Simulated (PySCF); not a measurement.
An unknown is described by computed data only.

Elements present: C, Cl, H, O and Si. Monoisotopic mass: 137.9904 u.

| Item | Value |
| --- | --- |
| Triplet | lowest triplet excitation (Tamm–Dancoff): 6.11 eV [TDA PBE0/def2-SVPD] |
| NMR, other nuclei | isotropic shieldings of nuclei other than C and H, by class: 295 (2 O), 337 (1 Si), 957 (1 Cl) ppm [GIAO PBE0/pcSseg-1] |
| Dipole | 2.65 D [PBE0/def2-SVPD] |
| Polarisability | 76.8 au [PBE0/def2-SVPD] |
| Rotational structure | rotational constants A, B, C: 5.478, 0.900, 0.831 GHz [GFN2-xTB] |
| 1H NMR | chemical shifts (computed TMS as zero) by class: 4.93 (1 H), 4.30 (2 H), 4.22 (2 H), 2.93 (2 H) ppm [GIAO PBE0/pcSseg-1] |
| 13C NMR | chemical shifts (computed TMS as zero) by class: 65.1 (2 C), 29.1 (1 C) ppm [GIAO PBE0/pcSseg-1] |
| UV, first state | lowest singlet excitation: 6.74 eV (184 nm, f = 0.016) [TDDFT PBE0/def2-SVPD] |

Gas-phase values; electronic properties from PySCF, density fitting. Levels stand in brackets. One conformer (not necessarily the lowest) at the GFN2-xTB geometry, without solvent, vibrations or thermal averaging. NMR values are class means; diastereotopic atoms form classes of their own.

Question: Which formula fits the mass and the elements?

Answer: C3H7ClO2Si (calculated 137.9904). No other formula that holds each of these elements comes within 0.0003 u with a fitting electron parity and a possible valence count.

Question: Propose a structure and show how it fits.

Answer: Numbering: `[Cl:1][CH2:2][SiH:3]1[O:4][CH2:5][CH2:6][O:7]1`. Its formula, C3H7ClO2Si, gives 1 degree of unsaturation: 1 ring and 0 π bonds in the structure found. 3 carbons fall into 2 classes; from least to most shielded: ring sp3 carbon bound to oxygen [C5/C6] (65.1 ppm, 2 C), sp3 C–Cl carbon [C2] (29.1 ppm). Hydrogen classes from least to most shielded: 1 H on an oxygen-bound silicon, Si3 (4.93 ppm), 2 H on 2 like atoms (sp3 carbon bound to oxygen), C5/C6 (4.30 ppm), 2 H on 2 like atoms (sp3 carbon bound to oxygen), C5/C6 (4.22 ppm), 2 H on an sp3 C–Cl carbon, C2 (2.93 ppm). The other shieldings belong to: 295 ppm, silyl ether oxygen [O4/O7]; 337 ppm, oxygen-bound silicon [Si3]; 957 ppm, alkyl chlorine [Cl1]. By its constants the optimised geometry is an asymmetric top. Structure: `ClC[SiH]1OCCO1`. Computed isomers that give other values at the same levels: `Cl[SiH]1OCCCO1` (13C chemical shifts (computed TMS as zero) by class: 68.8 (2 C), 35.3 (1 C) ppm); `Cl[Si@@H]1COCCO1` (13C chemical shifts (computed TMS as zero) by class: 73.5 (1 C), 68.5 (1 C), 67.8 (1 C) ppm); `CC(=O)O[SiH2]CCl` (rotational constant A: 3.568 GHz; this holds for the one conformer computed). The assignments are read from this structure; whether some other isomer fits the data as well wasn't checked.

Time and hardware: 5 timed runs behind this (inputs of 14 atoms) needed 17 to 82 s of wall time each (median 56 s), on one thread of various Arm Neoverse and Intel Xeon processors (where recorded). Of these: PBE0/pcSseg-1 NMR shielding (3 runs), 17 to 66 s each; TDDFT PBE0/def2-SVPD, 82 s. Each time covers all that its run computed. Some hosts were shared with other jobs, which can slow a run.
